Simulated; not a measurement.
Ac IV, 86 electrons, occupied as [Xe] 4f14 5d9.5 6s2 6p6 6d0.5 (fractional occupations, a model configuration). Calculated with a radial shooting solver on a logarithmic mesh with Libxc functionals: Dirac Kohn-Sham, LDA (Slater exchange, Perdew-Zunger correlation), spin-unpolarised, spherical densities, finite nucleus; open shells fill j = l - 1/2 first; Fermi nuclear charge, rms radius 5.6697 fm.

Normalised radial functions P(r) = r R(r) (large component), r in bohr:

r	5d5/2	6s1/2	6d5/2
0.003029	0.0003	0.1083	0.0001
0.004138	0.0007	0.1195	0.0002
0.005608	0.0016	0.1236	0.0005
0.007601	0.0037	0.1154	0.0013
0.0103	0.0083	0.0883	0.0028
0.01407	0.0186	0.0351	0.0063
0.01907	0.0393	-0.0410	0.0134
0.02585	0.0788	-0.1259	0.0269
0.03503	0.1476	-0.1830	0.0502
0.04786	0.2542	-0.1577	0.0865
0.06486	0.3758	-0.0183	0.1276
0.0879	0.4502	0.1787	0.1524
0.1191	0.3649	0.2604	0.1222
0.1628	0.0263	0.0593	0.0056
0.2206	-0.4318	-0.2808	-0.1493
0.2989	-0.6455	-0.3234	-0.2141
0.4051	-0.2883	0.1180	-0.0769
0.5535	0.5113	0.5331	0.1992
0.7501	1.1076	0.2520	0.3440
1.017	1.1003	-0.5108	0.1719
1.378	0.6689	-0.9605	-0.2358
1.882	0.2466	-0.7689	-0.6083
2.551	0.0543	-0.3432	-0.6944
3.457	0.0061	-0.0828	-0.4990
4.686	0.0003	-0.0093	-0.2219
6.401	0.0000	-0.0004	-0.0524
8.675	0.0000	0.0000	-0.0059

5d5/2: eigenvalue -103.22 eV, 2 radial nodes at r = 0.166, 0.457 bohr, <r> = 0.968 bohr, 90 % of the charge inside 1.41 bohr. 6s1/2: eigenvalue -64.393 eV, 5 radial nodes at r = 0.0164, 0.0668, 0.172, 0.380, 0.835 bohr, <r> = 1.57 bohr, 90 % of the charge inside 2.23 bohr. 6d5/2 (empty): eigenvalue -21.671 eV, 3 radial nodes at r = 0.165, 0.444, 1.17 bohr, <r> = 2.69 bohr, 90 % of the charge inside 3.91 bohr.

Cost: the run behind this took 0.23 s on one thread (processor not recorded).
